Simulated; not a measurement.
Relaxed structures of CH$_{3}$BF$_{2}$, singlet (PBE0-D4/def2-TZVP; forces vanish, vibrations not checked; lower isomers may exist, and structures with a doubtful reference or unclear bonds are left out; Å). Program: an electronic-structure code. Basis: def2-TZVPP. Cores are frozen in the correlated methods.

Rank them by CCSD(T) energy, lowest first, and give each one's height above the lowest. Links in brackets join atoms within 1.22 times the sum of their covalent radii (1.1 for two metals). (An estimate is asked for; the value comes from the calculation.)
A.
CH₃BF₂ ([BH2][CH]([F])[F])
```
7
angstrom
B -0.4983 0.7953 -0.0850
C 0.3394 -0.5324 0.0543
F 0.6240 -0.8780 1.3431
F -0.2409 -1.6196 -0.5311
H -1.1741 0.9510 -1.0532
H -0.3584 1.6535 0.7289
H 1.3083 -0.3698 -0.4570
```
B.
CH₃BF₂ ([F][BH][CH2][F])
```
7
angstrom
B 0.0486 0.5248 0.4231
C 0.2864 -0.9779 0.0487
F 0.7883 1.0313 1.3955
F -0.5333 -1.4119 -0.9787
H -0.7530 1.2341 -0.1114
H 0.1182 -1.6200 0.9246
H 1.3325 -1.1359 -0.2486
```
C.
a complex of CH₂BF ([BH][CH][F]) + HF
```
7
angstrom
B 0.1094 1.2570 0.6668
C 0.0743 -0.0158 0.1011
F 0.4964 -1.1620 0.7054
F 0.0043 -3.0308 -1.1646
H 0.2441 -2.5504 -0.4077
H 0.1015 2.3605 1.0632
H -0.3088 -0.1847 -0.9028
```
D.
CH₃BF₂ ([CH3][B]([F])[F])
```
7
angstrom
B 0.0498 -0.8267 0.3039
C -0.0480 0.6311 -0.2274
F 0.5477 -1.1080 1.4969
F -0.3345 -1.8656 -0.4194
H -0.8599 0.7524 -0.9454
H -0.1579 1.3556 0.5803
H 0.8825 0.8763 -0.7525
```

By the calculation: D (0.00 kcal/mol), B (65.23 kcal/mol), A (116.74 kcal/mol), C (151.06 kcal/mol). Heights count from the lowest.

No T1 diagnostic of these runs exceeds 0.013.

For scale, one of the runs: CCSD(T)/def2-TZVPP, 166 basis functions, launched by `dft run in.yaml --threads 2 --pin off --events-out ev --progress --plain --max-ram 4352MiB`. Hardware: 2 CPU threads of an Arm Neoverse V1, shared host. Wall time 37 s; peak host memory 1.5 GiB.
